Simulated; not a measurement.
Q: Coulomb parameter of the 3d shell of the iron ion Fe3+ in the model configuration [Ar] 3d4 4s1, as a second difference U = [E(n + 0.5) + E(n - 0.5) - 2 E(n)] / (0.5)^2 with all orbitals relaxed. "Bare": the charge of the atom changes with n. "Screened": the 4s shell takes up the change at fixed total charge, which measures U(3d,3d) + U(4s,4s) - 2 U(3d,4s). Method: Dirac Kohn-Sham, BLYP, spin-unpolarised, spherical densities, finite nucleus; open shells are shared between the two j in proportion to 2j + 1; Fermi nuclear charge, rms radius 3.7377 fm; computed with a radial shooting solver on a logarithmic mesh with Libxc functionals. Estimate both.

A: U(bare) = 20.064 eV, U(screened by 4s) = 5.248 eV.

Timing: 5 timed runs behind this took 0.08 to 0.1 s of wall time each (median 0.09 s), on one thread (processor not recorded).
